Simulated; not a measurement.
`CC(F)([SiH3])Br` + `[OH][W]([OH])([OH])([OH])=[S]` → `C[O][W]([OH])([OH])([OH])=[S]` + `FC([SiH3])Br`  (substitution at a C–C bond)

Isolated molecules relaxed with PBE0-D4/def2-TZVP; ΔE leaves out vibrations. CCSD(T)/CBS is the MP2 limit (def2-TZVPP, def2-QZVPP) plus CCSD(T) − MP2 in def2-TZVPP, frozen cores. Functionals use def2-TZVPP. B3LYP here is the variant with VWN-RPA as its local correlation; programs differ in this. Elements past krypton have def2 core potentials. For Br, W outer-core shells are correlated without core-valence functions, which leaves a few kJ/mol of doubt a bond. Scalar relativity is left out up to krypton. Each species was taken in one conformer, which may not be the lowest.

| level | ΔE (kcal/mol) | difference from CCSD(T)/CBS |
| --- | --- | --- |
| PBE-D4 | 12.3 | -1.3 |
| r2SCAN-D4 | 13.2 | -0.4 |
| PBE0-D4 | 12.8 | -0.8 |
| B3LYP-D4 | 11.3 | -2.3 |
| ωB97X-V | 12.5 | -1.1 |
| ωB97M-V | 13.6 | 0.0 |
| B2PLYP | 11.5 | -2.1 |
| PBE | 11.9 | -1.7 |
| r2SCAN | 13.2 | -0.4 |
| PBE0 | 12.6 | -1.0 |
| B3LYP | 10.7 | -2.9 |
| HF/def2-TZVPP | 10.2 | -3.4 |
| MP2/def2-TZVPP | 13.5 | -0.1 |
| SCS-MP2/def2-TZVPP | 12.2 | -1.4 |
| CCSD/def2-TZVPP | 12.3 | -1.3 |
| CCSD(T)/def2-TZVPP | 12.4 | -1.2 |
| HF/def2-QZVPP | 10.1 | -3.5 |
| MP2/def2-QZVPP | 14.2 | 0.6 |
| SCS-MP2/def2-QZVPP | 12.9 | -0.7 |
| HF/CBS(def2) | 10.0 | -3.6 |
| MP2/CBS(def2) | 14.8 | 1.2 |
| CCSD/CBS(def2) | 13.6 | 0.0 |
| CCSD(T)/CBS | 13.6 | 0 |

Largest T1 diagnostic among the species: 0.022, so the coupled-cluster value is less sure than usual.

In def2-TZVPP, CCSD(T) changes the Hartree–Fock value by +2.2 kcal/mol (the triples alone add +0.0 kcal/mol) and MP2 changes it by +3.3 kcal/mol.

CCSD(T)/CBS has its own doubt, a few kJ/mol and more with outer-core shells, so smaller differences from it don't rank the levels.

Wall-clock times of runs on species here (8 to 13 atoms): PBE-D4/def2-TZVPP single point (4 runs), 1.9 to 8 s each on 2 to 4 threads, plus one NVIDIA H100 GPU for 2 of the runs; PBE0-D4/def2-TZVP vibrational analysis (2 runs), 58 s to 1.7 min each on one NVIDIA H100 GPU, with 2 to 3 threads. They ran on AMD EPYC 7R13 or Arm Neoverse V1 (where recorded). Some hosts and some GPUs were shared with other jobs. The program was a development build.
